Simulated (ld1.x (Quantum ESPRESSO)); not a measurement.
Logarithmic derivatives: N, PAW

```
Element                 : nitrogen
Generator               : ld1.x (Quantum ESPRESSO) 7.5
Type                    : PAW
Functional              : PBEsol
Relativity              : scalar-relativistic
Frozen core             : [He]
Valence charge          : 5
Reference configuration : 2s1.5 2p3.5
Partial waves           : 2s (bound): rcut 0.65, rcutus 0.70 bohr; 2s channel at -0.45 Ry: rcut 0.65, rcutus 0.70 bohr; 2p (bound): rcut 1.60, rcutus 2.10 bohr; 2p channel at 1 Ry: rcut 1.60, rcutus 2.10 bohr; 3d channel at 0.2 Ry: rcut 1.50, rcutus 2.05 bohr
Local potential         : all-electron potential smoothed inside 1.50 bohr (lloc = -2)
Core correction         : a·sin(br)/r model core inside 0.70 bohr
Augmentation charge     : PSQ, inside the norm-conserving radii
```

The phase is arctan(r·u′/u) with u = r·R(r), unwrapped; energies in Ry, scanned from -3 to 5 Ry. A pole is an energy at which the radial function vanishes at the test radius. The pseudo phase is shifted by a multiple of π to meet the all-electron one at the reference energy, and phase errors are pseudo minus all-electron; the curves can meet again beyond the range given. Levels narrower than the energy grid can be missing from the lists of poles.

Q: For each channel, where are the poles, and over which energies does the pseudopotential scatter like the atom?

A:

| channel | radius (bohr) | reference energy (Ry) | poles, all-electron | poles, pseudo | unbroken range about the reference energy with phases within 0.05 rad | phase error 1 Ry above the reference energy (rad) |
| --- | --- | --- | --- | --- | --- | --- |
| s | 2.31 | -1.37 | -1.00 | -1.00 | the whole range | -0.000 |
| p | 2.31 | -0.53 | -0.09 | -0.09 | the whole range | -0.000 |
| d | 2.31 | 0.20 | 4.05 | 4.14 | the whole range | +0.002 |

The ghost test of this file was not conclusive. Its overlap operator is not positive definite in a basis up to 400 Ry (lowest eigenvalue s -0.92), so the file is unfit for use: the generalised eigenproblem breaks down once the basis is large enough, and its test numbers describe a broken file.

Phases in the p channel:

```json
{"E (Ry)": "-3.00", "all-electron": "1.304", "pseudo": "1.304"}
{"E (Ry)": "-2.76", "all-electron": "1.290", "pseudo": "1.290"}
{"E (Ry)": "-2.52", "all-electron": "1.273", "pseudo": "1.273"}
{"E (Ry)": "-2.28", "all-electron": "1.252", "pseudo": "1.252"}
{"E (Ry)": "-2.04", "all-electron": "1.225", "pseudo": "1.225"}
{"E (Ry)": "-1.80", "all-electron": "1.190", "pseudo": "1.189"}
{"E (Ry)": "-1.56", "all-electron": "1.138", "pseudo": "1.138"}
{"E (Ry)": "-1.32", "all-electron": "1.054", "pseudo": "1.054"}
{"E (Ry)": "-1.08", "all-electron": "0.890", "pseudo": "0.890"}
{"E (Ry)": "-0.84", "all-electron": "0.444", "pseudo": "0.444"}
{"E (Ry)": "-0.60", "all-electron": "-0.700", "pseudo": "-0.700"}
{"E (Ry)": "-0.36", "all-electron": "-1.338", "pseudo": "-1.338"}
{"E (Ry)": "-0.12", "all-electron": "-1.556", "pseudo": "-1.556"}
{"E (Ry)": "0.12", "all-electron": "-1.667", "pseudo": "-1.667"}
{"E (Ry)": "0.36", "all-electron": "-1.742", "pseudo": "-1.742"}
{"E (Ry)": "0.60", "all-electron": "-1.806", "pseudo": "-1.806"}
{"E (Ry)": "0.84", "all-electron": "-1.867", "pseudo": "-1.867"}
{"E (Ry)": "1.08", "all-electron": "-1.935", "pseudo": "-1.935"}
{"E (Ry)": "1.32", "all-electron": "-2.018", "pseudo": "-2.018"}
{"E (Ry)": "1.56", "all-electron": "-2.129", "pseudo": "-2.129"}
{"E (Ry)": "1.80", "all-electron": "-2.291", "pseudo": "-2.292"}
{"E (Ry)": "2.04", "all-electron": "-2.545", "pseudo": "-2.545"}
{"E (Ry)": "2.28", "all-electron": "-2.937", "pseudo": "-2.938"}
{"E (Ry)": "2.52", "all-electron": "-3.424", "pseudo": "-3.426"}
{"E (Ry)": "2.76", "all-electron": "-3.833", "pseudo": "-3.834"}
{"E (Ry)": "3.00", "all-electron": "-4.098", "pseudo": "-4.099"}
{"E (Ry)": "3.24", "all-electron": "-4.265", "pseudo": "-4.265"}
{"E (Ry)": "3.48", "all-electron": "-4.375", "pseudo": "-4.375"}
{"E (Ry)": "3.72", "all-electron": "-4.452", "pseudo": "-4.452"}
{"E (Ry)": "3.96", "all-electron": "-4.509", "pseudo": "-4.508"}
{"E (Ry)": "4.20", "all-electron": "-4.553", "pseudo": "-4.552"}
{"E (Ry)": "4.44", "all-electron": "-4.589", "pseudo": "-4.588"}
{"E (Ry)": "4.68", "all-electron": "-4.618", "pseudo": "-4.617"}
{"E (Ry)": "4.92", "all-electron": "-4.644", "pseudo": "-4.642"}
```

Cost: the calculation behind this took 1.3 s on one thread (processor not recorded).
